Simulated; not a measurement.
Someone proposes this structure and relaxes it. [BH3]+ (intended: bonds B1–H2, B1–H3, B1–H4), every atom displaced at random, sigma 0.20 A.

```xyz
4

B     -0.0328    -0.0939    -0.0186
H     -0.8617     0.1137    -0.6060
H      0.3241    -0.6521     0.9670
H      0.5704     0.6323    -0.3424
```
Charge +1, spin multiplicity 2.

**Question.** What does the optimisation end at, by frozen-core MP2/def2-TZVP, unrestricted?

**Answer.** After 10 energy evaluations the energy has fallen by 2.29 eV and the intended bonds are there. The end point (C2v): minimum.

Final geometry:
Bonds (Å): B1–H2 1.268, B1–H3 1.169, B1–H4 1.268; angles (°): H2–B1–H3 145.8, H2–B1–H4 68.4, H3–B1–H4 145.8.

At the end point <S²> of the reference = 0.76. Bonds are judged by distance (1.2 times the sum of covalent radii, 1.32 for bridging hydrogen, 1.5 where pieces are held stiffly; atoms across a flat four-ring of two O, N, S or halogen bridges, and doubly bridged s-block atoms, are not joined).
